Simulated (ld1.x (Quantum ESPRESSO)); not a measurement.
# Debugging a pseudopotential input (Am, ld1.x (Quantum ESPRESSO) 7.5)

Command:

```bash
ld1.x < Am.in > Am.out
```

Input:

```
&input
   title='Am', zed=95., rel=1, dft='PBE', iswitch=3,
   config='[Rn] 5f7 6d0 7s2 7p0',
   nld=4, rlderiv=2.90, eminld=-6.0, emaxld=5.0, deld=0.02
 /
 &inputp
   pseudotype=2, tm=.true., lloc=0,
   nlcc=.false.,
   file_pseudopw='Am.UPF', file_wfcaegen='ae.wfc', file_wfcncgen='nc.wfc', file_beta='beta', file_chi='chi'
 /
4
6P  2  1   6.00   0.00  1.55  1.55  0.0
6D  3  2   0.00   0.00  15.0  15.0  0.0
5F  4  3   7.00   0.00  1.40  1.40  0.0
6S  1  0   2.00   0.00  1.75  1.75  0.0
 &test
   configts(1)='5f7 6s2 6p6 6d0 7s2 7p0'
 /
```

This is an input that runs to its end, with one change: radius of 6D set to 15.0 bohr.

Problem. How does the run end?

Solution. The program runs through. The occupied levels of the test differ from the all-electron ones by at most 0.01620 Ry (unchanged input: 0.01620 Ry).

```

       Warning: n=3, l=1 expected 1 nodes, found 0
       Setting wfc to zero for this iteration
       (This warning will only be printed once per wavefunction)

     Computing logarithmic derivative in   2.90053
     Computing the partial wave expansion
       no projector for channel:   0
     R is outside the sphere for l=    1 j= 0.00
     R is outside the sphere for l=    3 j= 0.00

     ---------------------- Testing the pseudopotential ----------------------

     Am
     scalar relativistic calculation

     atomic number is 95.00   valence charge is 17.00
     dft =PBE   lsd =0 sic =0 latt =0  beta=0.20 tr2=1.0E-14
     mesh =1293 r(mesh) =  99.09937 xmin = -7.00 dx = 0.01250

     n l     nl             e AE (Ry)        e PS (Ry)    De AE-PS (Ry)
     4 3     5F   1( 7.00)       -0.18590       -0.18587       -0.00002
     1 0     6S   1( 2.00)       -3.73551       -3.73552        0.00001
     2 1     6P   1( 6.00)       -1.68010       -1.68011        0.00001
     3 2     6D   1( 0.00)       -0.08637       -0.08637        0.00000
     2 0     7S   1( 2.00)       -0.28493       -0.30114        0.01620  !
     3 1     7P   1( 0.00)       -0.06885       -0.06885        0.00000

     eps = 3.0E-15  iter = 15

     Etot =  -60780.850970 Ry,  -30390.425485 Ha, -826965.606050 eV
     Etotps =  -165.541657 Ry,     -82.770828 Ha,   -2252.308982 eV

     Ekin =     107.729948 Ry,      53.864974 Ha,    1465.740618 eV
     Encl =    -347.438214 Ry,    -173.719107 Ha,   -4727.137721 eV
     Ehrt =     151.527610 Ry,      75.763805 Ha,    2061.638155 eV
     Ecxc =     -18.064365 Ry,      -9.032182 Ha,    -245.778202 eV
     Epseu=     -59.296636 Ry,     -29.648318 Ha,    -806.771831 eV

     ---------------------- End of pseudopotential test ----------------------
```

Cost: of two timed runs behind this, the shorter took 1.6 s of wall time and the longer 6.5 s, on one thread (processor not recorded).
